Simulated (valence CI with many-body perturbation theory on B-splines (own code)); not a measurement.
**Level structure of Ts102+**

Method: configuration interaction combined with many-body perturbation theory (CI+MBPT): five valence electrons over a frozen Dirac-Fock core [Ne], radial functions for each j: 11 s, 11 p, 10 d, 8 f, 5 g, 2 h, with the one-electron correlation potential Σ1, the two-electron term Σ2, the three-electron term Σ3, Breit, model QED; selected CI, second order for the rest, scaled by the run's own slope (own B-spline code, finite nucleus).

No measured spectrum was set against this ion. As an estimate, large intervals hold to a few tenths of a per cent, small ones and those within an open d or f shell to about a per cent. Among the levels kept, up to 4300 cm⁻¹ of a level comes from second order outside the variational space, and about a tenth of that is noise between levels of different J, which matters for small intervals. The start configuration was taken from a lighter ion of the sequence.

Levels 136 to 180 of 200, with energies above the lowest level, (3s^2 3p1/2^2 3p3/2) J=3/2. "Leading %" is the weight of the configuration and term that name the level; weights of strongly mixed levels are sums over their largest components and can fall short, so below about 35 % the name and the second component can differ from the true leading terms, or belong to a minority configuration. In the jj column 3d3/2^4 stands for four electrons in 3d with j = 3/2. Lifetimes count E1, E2, E3, M1 and M2 decay at the calculated energies, and are blank where another channel may lead or the interval is too uncertain; long ones can be off by a factor of two.

```
No.  Configuration  Term     J  E (× 10³ cm⁻¹)  Leading %                     Leading jj  Lifetime      g
136     3s 3p2 3d2    2D   5/2           72224         27  3s 3p1/2 3p3/2 3d3/2^2 (98 %)   3.46 fs  1.262
137     3s 3p2 3d2    4P   1/2           72251         32  3s 3p1/2 3p3/2 3d3/2^2 (86 %)   1.59 fs  1.814
138     3s 3p2 3d2    2F   7/2           72251         18  3s 3p1/2 3p3/2 3d3/2^2 (82 %)   1.66 fs  1.157
139        3s2 3d3    2D   3/2           72483         10  3s 3p1/2 3p3/2 3d3/2^2 (64 %)   1.83 fs  0.969
140     3s 3p2 3d2    2P   1/2           72562         38  3s 3p1/2 3p3/2 3d3/2^2 (99 %)   1.61 fs  1.158
141     3s 3p2 3d2    2F   5/2           72744         30  3s 3p1/2 3p3/2 3d3/2^2 (91 %)   1.16 fs  0.957
142     3s 3p2 3d2    2D   3/2           72772         28  3s 3p1/2 3p3/2 3d3/2^2 (86 %)   1.37 fs  0.902
143     3s 3p2 3d2    2P   1/2           72828         33  3s 3p1/2 3p3/2 3d3/2^2 (93 %)   1.25 fs  1.023
144      3s 3p3 3d   6D°   9/2           73090         46  3s 3p1/2 3p3/2^2 3d5/2 (97 %)   16.7 fs  1.340
145      3s 3p3 3d   4D°   7/2           73152         46  3s 3p1/2 3p3/2^2 3d5/2 (97 %)   14.2 fs  1.355
146      3s 3p3 3d   4G°  11/2           73419         98  3s 3p1/2 3p3/2^2 3d5/2 (98 %)   20.7 fs  1.231
147      3s 3p3 3d   4F°   9/2           73453         62  3s 3p1/2 3p3/2^2 3d5/2 (98 %)   16.7 fs  1.226
148      3s 3p3 3d   4D°   1/2           73492         41  3s 3p1/2 3p3/2^2 3d5/2 (92 %)   12.2 fs  0.933
149        3s2 3d3    2D   3/2           73580         30            3s^2 3d3/2^3 (67 %)    906 as  0.794
150      3s 3p3 3d   4D°   5/2           73670         35  3s 3p1/2 3p3/2^2 3d5/2 (94 %)   12.6 fs  1.334
151      3s 3p3 3d   4D°   3/2           73764         36  3s 3p1/2 3p3/2^2 3d5/2 (97 %)   10.4 fs  1.196
152      3s 3p3 3d   2S°   1/2           73774         45  3s 3p1/2 3p3/2^2 3d5/2 (97 %)   12.0 fs  1.456
153      3s 3p3 3d   4D°   5/2           73788         30  3s 3p1/2 3p3/2^2 3d5/2 (89 %)   9.43 fs  1.298
154      3s 3p3 3d   2F°   7/2           73790         47  3s 3p1/2 3p3/2^2 3d5/2 (88 %)   10.5 fs  1.112
155      3s 3p3 3d   2P°   3/2           73874         49  3s 3p1/2 3p3/2^2 3d5/2 (88 %)   9.34 fs  1.355
156      3s 3p3 3d   2G°   9/2           73912         50  3s 3p1/2 3p3/2^2 3d5/2 (70 %)   6.25 fs  1.114
157      3s 3p3 3d   4D°   7/2           73926         20  3s 3p1/2 3p3/2^2 3d5/2 (79 %)   6.36 fs  1.208
158      3s 3p3 3d   4D°   5/2           73960         30  3s 3p1/2 3p3/2^2 3d5/2 (81 %)   5.24 fs  1.186
159      3s 3p3 3d   2D°   5/2           74084         41  3s 3p1/2 3p3/2^2 3d5/2 (95 %)   11.7 fs  1.199
160      3s 3p3 3d   4D°   7/2           74115         38  3s 3p1/2 3p3/2^2 3d5/2 (97 %)   2.79 fs  1.193
161      3s 3p3 3d   2F°   7/2           74153         44  3s 3p1/2 3p3/2^2 3d5/2 (88 %)   6.91 fs  1.187
162      3s 3p3 3d   2D°   3/2           74181         24  3s 3p1/2 3p3/2^2 3d5/2 (82 %)   10.0 fs  1.068
163      3s 3p3 3d   2F°   5/2           74206         35  3s 3p1/2 3p3/2^2 3d5/2 (88 %)   6.33 fs  1.059
164      3s 3p3 3d   2S°   1/2           74281         26  3s 3p1/2 3p3/2^2 3d5/2 (76 %)   6.98 fs  1.158
165      3s 3p3 3d   2D°   3/2           74352         36  3s 3p1/2 3p3/2^2 3d5/2 (90 %)   4.11 fs  1.082
166      3s 3p3 3d   2D°   3/2           74436         21  3s 3p1/2 3p3/2^2 3d5/2 (81 %)   3.98 fs  1.191
167      3s 3p3 3d   2D°   5/2           74442         22  3s 3p1/2 3p3/2^2 3d5/2 (81 %)   3.37 fs  1.097
168        3p3 3d2   4F°   3/2           74506         10   3p1/2^2 3p3/2 3d3/2^2 (71 %)   32.0 fs  0.828
169     3s2 3p 3d2   4G°   9/2           74572         52  3s^2 3p3/2 3d3/2 3d5/2 (76 %)   2.30 fs  1.130
170     3s2 3p 3d2   2H°  11/2           74628         75  3s^2 3p3/2 3d3/2 3d5/2 (97 %)   4.46 fs  1.099
171     3s2 3p 3d2   4F°   7/2           74695         28  3s^2 3p3/2 3d3/2 3d5/2 (71 %)   1.87 fs  1.188
172        3p3 3d2   2F°   5/2           74766         22   3p1/2^2 3p3/2 3d3/2^2 (86 %)   8.07 fs  0.955
173     3s2 3p 3d2   2G°   7/2           74772         41  3s^2 3p3/2 3d3/2 3d5/2 (94 %)   3.65 fs  1.066
174        3p3 3d2   4D°   1/2           74781         44   3p1/2^2 3p3/2 3d3/2^2 (91 %)   8.61 fs  0.234
175     3s2 3p 3d2   2F°   5/2           74792         31  3s^2 3p3/2 3d3/2 3d5/2 (81 %)   3.04 fs  1.033
176     3s2 3p 3d2   4P°   5/2           74806         41  3s^2 3p3/2 3d3/2 3d5/2 (83 %)   2.31 fs  1.392
177        3p3 3d2   2G°   7/2           74818         27   3p1/2^2 3p3/2 3d3/2^2 (98 %)   4.24 fs  0.995
178     3s2 3p 3d2   4D°   3/2           74842         29  3s^2 3p3/2 3d3/2 3d5/2 (76 %)   2.19 fs  1.073
179     3s2 3p 3d2   2S°   1/2           74914         27  3s^2 3p3/2 3d3/2 3d5/2 (70 %)   1.83 fs  1.528
180     3s2 3p 3d2   2G°   7/2           75030         34  3s^2 3p3/2 3d3/2 3d5/2 (84 %)   2.36 fs  1.083
```

Where two levels of one J and parity lie close, their mixing, g and order are uncertain.

Timing: the calculation behind this took 3.9 min of wall time on one thread of Intel Xeon Platinum 8259CL (Skylake/Cascade Lake). The host was shared, so the time is rough.
